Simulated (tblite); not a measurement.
C₅H₅FN₂.
Atom-mapped SMILES: `[NH2:1][c:2]1[cH:3][n:4][cH:5][c:6]([F:7])[cH:8]1` (hydrogens: H9, H10 on N1; H11 on C3; H12 on C5; H13 on C8)

Computed with GFN2-xTB (tblite), gas phase: L-BFGS steps from a force-field or distance-geometry start until the largest atomic force falls under 0.01 eV/Å.

Step 18: E = -647.9375 eV
```
atom  x, y, z in Å  |  force x, y, z in eV/Å
N1      2.1803    0.0750   -0.3150    0.183   1.360   0.267
C2      0.8064   -0.0514   -0.0720    0.224  -0.054   0.085
C3      0.2596   -1.3266    0.1605    0.312   0.058  -0.237
N4     -1.0289   -1.5794    0.2197    0.153   0.054   0.152
C5     -1.8712   -0.5641    0.1386   -0.085  -0.026  -0.005
C6     -1.4255    0.7365    0.0058    0.036   0.058  -0.056
F7     -2.3016    1.7527   -0.0318   -0.233   0.144  -0.004
C8     -0.0815    1.0236   -0.1119    0.226  -0.132  -0.242
H9      2.4424    1.0563   -0.5897   -0.340  -1.223   0.421
H10     2.7627   -0.2191    0.4744   -0.240  -0.073  -0.533
H11     0.9428   -2.1668    0.2222   -0.198  -0.018   0.050
H12    -2.9252   -0.7791    0.1636   -0.121  -0.109   0.062
H13     0.2352    2.0427   -0.2822    0.082  -0.040   0.039
```

Step 19: E = -647.9657 eV
```
atom  x, y, z in Å  |  force x, y, z in eV/Å
N1      2.1822    0.0863   -0.2910   -0.168   0.363   0.088
C2      0.8088   -0.0464   -0.0690    0.145  -0.052   0.099
C3      0.2639   -1.3246    0.1516    0.115   0.075  -0.176
N4     -1.0266   -1.5781    0.2146    0.197   0.100   0.122
C5     -1.8735   -0.5648    0.1379   -0.081  -0.026  -0.016
C6     -1.4284    0.7375    0.0051    0.053   0.139  -0.060
F7     -2.3133    1.7532   -0.0269   -0.073   0.020  -0.011
C8     -0.0806    1.0277   -0.1117    0.024  -0.106  -0.198
H9      2.4555    1.0073   -0.6263   -0.131  -0.119   0.189
H10     2.7615   -0.1908    0.4906   -0.013  -0.217  -0.174
H11     0.9379   -2.1705    0.2115   -0.131  -0.008   0.048
H12    -2.9300   -0.7867    0.1661    0.019  -0.059   0.057
H13     0.2383    2.0502   -0.2703    0.044  -0.111   0.032
```

Step 20: E = -647.9781 eV
```
atom  x, y, z in Å  |  force x, y, z in eV/Å
N1      2.1779    0.0936   -0.2936   -0.061   0.345   0.079
C2      0.8105   -0.0483   -0.0708    0.039   0.004   0.084
C3      0.2643   -1.3245    0.1517    0.104   0.039  -0.137
N4     -1.0257   -1.5802    0.2198    0.149   0.169   0.088
C5     -1.8741   -0.5670    0.1395   -0.005   0.033  -0.020
C6     -1.4247    0.7360    0.0038    0.002   0.092  -0.071
F7     -2.3068    1.7544   -0.0295   -0.088   0.008  -0.009
C8     -0.0774    1.0264   -0.1163   -0.047  -0.103  -0.174
H9      2.4464    1.0235   -0.6081   -0.110  -0.144   0.192
H10     2.7589   -0.2068    0.4771    0.031  -0.209  -0.174
H11     0.9368   -2.1698    0.2171   -0.099  -0.040   0.043
H12    -2.9316   -0.7866    0.1663    0.047  -0.057   0.066
H13     0.2413    2.0497   -0.2748    0.037  -0.138   0.033
```

Question: Estimate the geometry and energy of step 21. (The exact step hangs on the optimiser's Hessian estimate; all steps are aligned on step 20, rigid shifts and turns removed.)

Answer: E = -648.0121 eV, largest force 0.607 eV/Å
```
atom  x, y, z in Å  |  force x, y, z in eV/Å
N1      2.1628    0.1295   -0.3063    0.382   0.338   0.247
C2      0.8168   -0.0548   -0.0764   -0.153   0.129  -0.075
C3      0.2694   -1.3245    0.1515    0.018  -0.044   0.069
N4     -1.0181   -1.5803    0.2460   -0.058   0.250  -0.080
C5     -1.8732   -0.5722    0.1450    0.139   0.187  -0.005
C6     -1.4103    0.7312   -0.0047   -0.282   0.000  -0.126
F7     -2.2844    1.7595   -0.0418   -0.096  -0.053  -0.012
C8     -0.0669    1.0162   -0.1426   -0.295   0.077  -0.030
H9      2.4001    1.1053   -0.5127    0.006  -0.543   0.272
H10     2.7515   -0.2931    0.4056    0.062   0.058  -0.412
H11     0.9291   -2.1700    0.2464    0.072  -0.178   0.021
H12    -2.9351   -0.7871    0.1690    0.189  -0.037   0.108
H13     0.2542    2.0407   -0.2968    0.016  -0.183   0.023
```

The energy changes by -0.0340 eV. The first-order estimate −F·Δx gives -0.0642 eV and the mean of the old and new forces, exact on a quadratic surface, -0.0303 eV. The step makes an angle of 61° with the force vector and moves no atom by more than 0.134 Å.

The cost below is that of the whole relaxation. Time: 0.39 s wall. Hardware: Arm Neoverse N1, one thread, no GPU (shared host).
